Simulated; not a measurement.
Cost and result up the ladder for (EtCd-mu-OH)2 (C₄H₁₂Cd₂O₂) (20 atoms). Total charge 0; singlet. Geometry: PBE-D4/def2-SVP.

| atom | x (Å) | y (Å) | z (Å) |
| --- | --- | --- | --- |
| C1 | 1.464 | 0.600 | 3.534 |
| C2 | 2.781 | 1.353 | 3.320 |
| C3 | -2.152 | -0.371 | -3.207 |
| C4 | -1.724 | -1.707 | -3.823 |
| Cd5 | 0.424 | 0.125 | 1.719 |
| Cd6 | -1.132 | 0.114 | -1.383 |
| O7 | -0.587 | -1.168 | 0.355 |
| O8 | -0.117 | 1.407 | -0.021 |
| H9 | 1.629 | -0.348 | 4.086 |
| H10 | 0.756 | 1.200 | 4.144 |
| H11 | 3.512 | 0.763 | 2.728 |
| H12 | 3.276 | 1.598 | 4.287 |
| H13 | 2.635 | 2.313 | 2.783 |
| H14 | -0.558 | -2.137 | 0.418 |
| H15 | -1.992 | 0.468 | -3.915 |
| H16 | -3.235 | -0.374 | -2.961 |
| H17 | -2.291 | -1.929 | -4.756 |
| H18 | -0.647 | -1.720 | -4.094 |
| H19 | -1.892 | -2.562 | -3.135 |
| H20 | -0.152 | 2.376 | -0.079 |

The program on 4 threads of Arm Neoverse V1 on a shared host. Times are rough, and most runs start from the orbitals of an earlier one. ωB97X-V/def2-TZVP serves as the yardstick here, not as an exact answer. Differences are given only for rows in sets of like size (and for xTB, whose basis is part of the method), since another set adds its own error. Binding counts from free atoms at the same level (C triplet, Cd singlet, O triplet, H doublet; other spins of the atoms weren't run), without zero-point energy or a counterpoise term.

In the def2 sets Cd takes a core potential; there is no spin–orbit coupling. Correlated methods freeze 6 core orbitals; core or outer-core shells of Cd are correlated, in sets that lack core-valence functions.

Correlated methods converge slowly with the basis.

| level | functions | binding energy per atom (eV) | difference from ωB97X-V/def2-TZVP (eV) |
| --- | --- | --- | --- |
| ωB97X-V/def2-TZVP | 338 | 3.55 | 0.00 |
| BLYP-D4/def2-TZVP | 338 | 3.50 | -0.05 |
| r2SCANh-D4/def2-TZVP | 338 | 3.53 | -0.02 |
| r2SCAN-D4/def2-TZVP | 338 | 3.55 | 0.00 |
| PBE-D4/def2-TZVP (with forces) | 338 | 3.59 | 0.04 |
| PBE0-D4/def2-SVP | 206 | 3.57 | – |
| PBE0-D4/def2-TZVP | 338 | 3.53 | -0.02 |
| MP2/def2-TZVP | 338 | 3.48 | -0.08 |
| PBE-D4/def2-SVP | 206 | 3.62 | – |

(1) Estimate how long each takes.

Results:

(1) PBE-D4/def2-SVP 3.9 s; PBE0-D4/def2-SVP 6 s; BLYP-D4/def2-TZVP 6.5 s; PBE-D4/def2-TZVP (with forces) 7.5 s; r2SCAN-D4/def2-TZVP 14 s; PBE0-D4/def2-TZVP 15 s; MP2/def2-TZVP 16 s; r2SCANh-D4/def2-TZVP 19 s; ωB97X-V/def2-TZVP 30 s. On shared hardware such times vary by a factor of up to 3.
